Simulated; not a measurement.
Calculated with an electronic-structure code (gas phase, PBE0-D4/def2-TZVP geometries, no zero-point term in ΔE). CCSD(T)/CBS is the MP2 limit (def2-TZVPP, def2-QZVPP) plus CCSD(T) − MP2 in def2-TZVPP, frozen cores. Functionals use def2-TZVPP. For Ga outer-core shells are correlated without core-valence functions, which leaves a few kJ/mol of doubt a bond. Scalar relativity is left out up to krypton. Each species was taken in one conformer, which may not be the lowest.

Reaction (substitution at a C–Ga bond): `C[O][Ga]([CH3])[SH]` + `N=C[SiH3]` → `C/N=C\[SiH3]` + `C[O][GaH][SH]`

| level | ΔE (kJ/mol) |
| --- | --- |
| r2SCAN | 51.0 |
| CCSD/def2-TZVPP | 60.3 |

What does CCSD(T)/CBS give? (An estimate is asked.)

The calculation gave: +61.3 kJ/mol. The listed levels differ from it by -10.3, -1.0 kJ/mol.

Largest T1 diagnostic among the species: 0.014.

At CCSD(T), def2-SVP lies −13.4 kJ/mol from the extrapolated value and def2-TZVPP −2.4 kJ/mol. From PBE to PBE0 (25 % exact exchange), in def2-TZVPP and without D4, ΔE moves by +3.6 kJ/mol.

CCSD(T)/CBS has its own doubt, a few kJ/mol and more with outer-core shells, so smaller differences from it don't rank the levels.

Wall time of a run on species here: CCSD(T)/def2-QZVPP single point, 5.4 min. It ran on one NVIDIA H100 GPU, with 2 threads (processor not recorded). Shared GPU; development build.
